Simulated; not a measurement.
Q: The moscovium ion Mc11+ is in [Rn] 5f14 6d4. All-electron calculation, scalar-relativistic Kohn-Sham, PBE, spin-polarised, spherical densities, finite nucleus; Fermi nuclear charge, rms radius of each element as measured or else 0.836 A^(1/3) + 0.57 fm. Program: a radial shooting solver on a logarithmic mesh with Libxc functionals. Open shells are filled with parallel spins first. One electron is removed from 5f, 6d, 6s, 6p in turn, with full relaxation. Which removal costs least, and what does each cost?

A: 6d 181.20 eV; 6p 251.80 eV; 5f 290.63 eV; 6s 349.27 eV. The 6d electron leaves first.

Run times: 5 timed runs behind this took 0.27 to 0.28 s of wall time each (median 0.27 s), on one thread (processor not recorded).
